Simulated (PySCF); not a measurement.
Isomers of C4H9NOSi2, one GFN2-xTB conformer each. Single-point energies are computed at PBE0/pcSseg-1 (PySCF, gas phase, no added dispersion term), electronic only.

```tsv
SMILES	GFN2-xTB relative energy (kcal/mol)
[SiH3][SiH2]Cc1ncco1	51.0
N#C[C@H]1C[Si@@H](O[SiH3])C1	15.5
N#C[C@H]1CC[SiH2]O[SiH2]1	0.0
```

Conformers: `[SiH3:1][SiH2:2][CH2:3][c:4]1[n:5][cH:6][cH:7][o:8]1` with Si1–Si2–C3–C4 46°, Si2–C3–C4–N5 -44°; `[N:1]#[C:2][C@H:3]1[CH2:4][Si@@H:5]([O:6][SiH3:7])[CH2:8]1` with C4–Si5–O6–Si7 53°; `[N:1]#[C:2][C@H:3]1[CH2:4][CH2:5][SiH2:6][O:7][SiH2:8]1` with C2–C3–C4–C5 57°, C3–C4–C5–Si6 67°, C4–C5–Si6–O7 -34°, C5–Si6–O7–Si8 6°.

Task: What does PBE0/pcSseg-1 give for the same structures?

Result: 
```json
{"SMILES": "N#C[C@H]1CC[SiH2]O[SiH2]1", "PBE0/pcSseg-1 E (Eh)": "-866.24019", "PBE0/pcSseg-1 (kcal/mol)": "0.0", "GFN2-xTB (kcal/mol)": "0.0", "point group": "C1"}
{"SMILES": "N#C[C@H]1C[Si@@H](O[SiH3])C1", "PBE0/pcSseg-1 E (Eh)": "-866.20987", "PBE0/pcSseg-1 (kcal/mol)": "19.0", "GFN2-xTB (kcal/mol)": "15.5", "point group": "–"}
{"SMILES": "[SiH3][SiH2]Cc1ncco1", "PBE0/pcSseg-1 E (Eh)": "-866.15281", "PBE0/pcSseg-1 (kcal/mol)": "54.8", "GFN2-xTB (kcal/mol)": "51.0", "point group": "C1"}
```

Both levels put the same isomer lowest; measured from each level's own lowest isomer, the values differ by up to 3.8 kcal/mol ([SiH3][SiH2]Cc1ncco1: 51.0 against 54.8). As drawn, the lowest has a C≡N group and an Si–O bond, which the highest lacks; the highest has an aromatic ring and an Si–Si bond, which the lowest lacks.

Task: Which frontier levels, dipoles and rotational constants go with these structures?

Result: 
```csv
SMILES,"HOMO (eV, PBE0/pcSseg-1)",LUMO (eV),dipole (D),"A, B, C (MHz)"
N#C[C@H]1CC[SiH2]O[SiH2]1,-8.15,-0.12,3.72,"2008, 1287, 1017"
N#C[C@H]1C[Si@@H](O[SiH3])C1,-8.22,0.00,3.67,"2308, 841.1, 703.3"
[SiH3][SiH2]Cc1ncco1,-7.08,-0.27,2.21,"2585, 1027, 780.6"
```

Cost: 3 timed runs behind this (PBE0/pcSseg-1 NMR shielding; inputs of 17 atoms) took 18 s to 1.9 min of wall time each, on one thread of various AMD EPYC, Arm Neoverse and Intel Xeon processors. The hosts were shared, so the times are rough.
